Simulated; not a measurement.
The gradient vanishes at this geometry of TiH(OH)3.

```xyz
8

Ti    -0.0811    -0.1908    -0.1011
O     -0.3333    -0.4792     1.6426
H     -0.9519    -0.2001     2.3178
O      1.6338    -0.1341    -0.5943
H      2.4840    -0.3319    -0.2013
O     -1.0837     1.1212    -0.7798
H     -0.9908     1.8055    -1.4428
H     -0.6770    -1.5904    -0.8412
```
Charge 0, spin multiplicity 1.

Question: Is this stationary point a minimum or a saddle point for PBE0/def2-TZVP, restricted as run? Give the evidence from the Hessian.

Answer: Minimum. Harmonic wavenumbers (cm⁻¹): 163, 177, 177, 303, 303, 337, 400, 400, 411, 584, 584, 740, 825, 825, 1770, 3940, 3940, 3946.
